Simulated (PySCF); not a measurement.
**A series of derivatives of C=CO[SiH3]**

Parent skeleton `[CH2:1]=[CH:2][O:3][SiH3:4]`; one hydrogen on atom 2 is replaced by X. Hydrogens on one atom are averaged.

- geometry from PBE0-D3(BJ)/def2-SVP
- NMR shieldings at PBE0/pcSseg-1/GIAO
- program: PySCF
- averaged over atoms made equivalent by symmetry, fast rotation or ring inversion, isolated molecule, one computed conformer, non-relativistic Hamiltonian

δ = σ(ref) − σ, references computed at the same level: ¹³C (σref 184.41), ²⁹Si (σref 351.99), ¹H (σref 31.27) against TMS; ¹⁷O (σref 334.56) vs H2O.

Parent (X = H): C1 94.3, C2 158.7, O3 105.5, Si4 -36.8, H(C1) 4.31, H(Si4) 4.86 ppm. Effects are Δδ = δ(X) − δ(H), positive for deshielding.

Task: Order these by the shift of C2, most shielded first.
A. X = CHCl2
B. X = N=CH2
C. X = CF3
D. X = CH2F
E. X = cPr

Result: C (-4.8 ppm), D (+0.6 ppm), A (+6.6 ppm), B (+11.2 ppm), E (+16.9 ppm).

Task: Order these by the shift of Si4, most shielded first.
A. X = N=CH2
B. X = CH2F
C. X = CHCl2
D. X = CF3

Result: B (-2.1 ppm), A (-0.1 ppm), C (+4.7 ppm), D (+9.5 ppm).

Task: Order these by the shift of H(C1), most shielded first.
A. X = CF3
B. X = cPr
C. X = N=CH2
D. X = CHCl2
E. X = CH2F

Result: B (-0.64 ppm), C (-0.29 ppm), E (+0.56 ppm), D (+0.68 ppm), A (+0.95 ppm).

Experimental scales use liquid or dissolved standards, which lie at an offset from isolated H2O (liquid H2O: subtract about 36 ppm).

Run times: 6 timed runs behind this (PBE0/pcSseg-1 NMR shielding; inputs of 10 to 17 atoms) needed 6.1 to 39 s of wall time each (median 25 s), on one thread of various Arm Neoverse processors. The hosts were shared with other jobs.
